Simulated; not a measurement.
Reaction (ligand exchange at the Al–C bond): `[NH2][AlH][CH2][SiH2]Cl` + `BO` → `B[O][AlH][NH2]` + `C[SiH2]Cl`

Program: an electronic-structure code. Geometries: PBE0-D4/def2-TZVP. ΔE: electronic, gas phase. CBS: MP2 limit from def2 TZ/QZ plus the TZ coupled-cluster correction, frozen cores. This one scheme is used for every species. DFT in def2-TZVPP. B3LYP here is the variant with VWN-RPA as its local correlation; programs differ in this. One conformer a species, not always the lowest.

```
             level  ΔE (kJ/mol)  difference from CCSD(T)/CBS
            PBE-D4       -106.1                         12.4
         r2SCAN-D4       -120.1                         -1.6
           PBE0-D4       -110.7                          7.8
          B3LYP-D4       -122.6                         -4.1
           ωB97X-V       -119.3                         -0.8
           ωB97M-V       -117.1                          1.4
            B2PLYP       -128.3                         -9.8
               PBE       -111.8                          6.7
            r2SCAN       -121.7                         -3.2
              PBE0       -115.9                          2.6
             B3LYP       -131.7                        -13.2
     HF/def2-TZVPP       -147.3                        -28.8
    MP2/def2-TZVPP       -119.4                         -0.9
SCS-MP2/def2-TZVPP       -125.1                         -6.6
   CCSD/def2-TZVPP       -123.2                         -4.7
CCSD(T)/def2-TZVPP       -118.4                          0.1
     HF/def2-QZVPP       -149.0                        -30.5
    MP2/def2-QZVPP       -120.1                         -1.6
SCS-MP2/def2-QZVPP       -125.8                         -7.3
      HF/CBS(def2)       -149.3                        -30.8
     MP2/CBS(def2)       -119.5                         -1.0
    CCSD/CBS(def2)       -123.3                         -4.8
       CCSD(T)/CBS       -118.5                            0
```

Largest T1 diagnostic among the species: 0.014.

From PBE to PBE0 (25 % exact exchange), in def2-TZVPP and without D4, ΔE moves by −4.1 kJ/mol. In def2-TZVPP, CCSD(T) changes the Hartree–Fock value by +28.9 kJ/mol (the triples alone add +4.8 kJ/mol) and MP2 changes it by +27.9 kJ/mol.

CCSD(T)/CBS has its own doubt, a few kJ/mol and more with outer-core shells, so smaller differences from it don't rank the levels.

Wall times of runs on species here (5 to 12 atoms): PBE-D4/def2-TZVPP single point (4 runs), 0.75 to 2.7 s each on 2 to 4 threads; r2SCAN-D4/def2-TZVPP single point (4 runs), 1.5 to 6 s each on 2 to 4 threads; wB97X-V/def2-TZVPP single point (4 runs), 2.3 to 9 s each on 2 to 4 threads; PBE0-D4/def2-TZVP relaxation (4 runs), 3.9 to 61 s each on 2 to 4 threads; CCSD(T)/def2-QZVPP single point, 37 s on 2 threads; PBE0-D4/def2-TZVP vibrational analysis (3 runs), 13 s to 1.9 min each on 2 threads. They ran on Arm Neoverse V1 or Intel Xeon Platinum 8488C (where recorded). Some hosts were shared with other jobs. The program was a development build.
